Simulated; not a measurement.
Reaction (redistribution): `[SH][GeH2][CH](Cl)Cl` + `C[SiH2]C=N` → `N=[CH][GeH2][SH]` + `C[SiH2]C(Cl)Cl`

Calculated with an electronic-structure code (gas phase, PBE0-D4/def2-TZVP geometries, no zero-point term in ΔE). CCSD(T)/CBS adds triple-zeta CCSD(T) − MP2 to the extrapolated MP2 energy (def2 sets, frozen cores). DFT in def2-TZVPP. B3LYP here is the variant with VWN-RPA as its local correlation; programs differ in this. For Ge outer-core shells are correlated without core-valence functions, which leaves a few kJ/mol of doubt a bond. Scalar relativity is left out up to krypton. One conformer a species, not always the lowest.

```tsv
level	ΔE (kJ/mol)
B3LYP	-11.0
CCSD/CBS(def2)	-8.2
```

(1) What does CCSD(T)/CBS give? (An estimate is asked.)

Largest T1 diagnostic among the species: 0.012.

Results:

(1) The calculation gave: -7.2 kJ/mol. The listed levels differ from it by -3.8, -1.0 kJ/mol.

In def2-TZVPP, CCSD(T) changes the Hartree–Fock value by +5.0 kJ/mol (the triples alone add +0.9 kJ/mol) and MP2 changes it by +6.0 kJ/mol.

CCSD(T)/CBS has its own doubt, a few kJ/mol and more with outer-core shells, so smaller differences from it don't rank the levels.

Wall-clock times of runs on species here (9 to 11 atoms): PBE0-D4/def2-TZVPP single point (4 runs), 2.8 to 6 s each; CCSD(T)/def2-TZVPP single point (4 runs), 1.9 to 7.7 min each. They ran on 2 to 4 threads of Arm Neoverse V1. The hosts were shared with other jobs. The program was a development build.
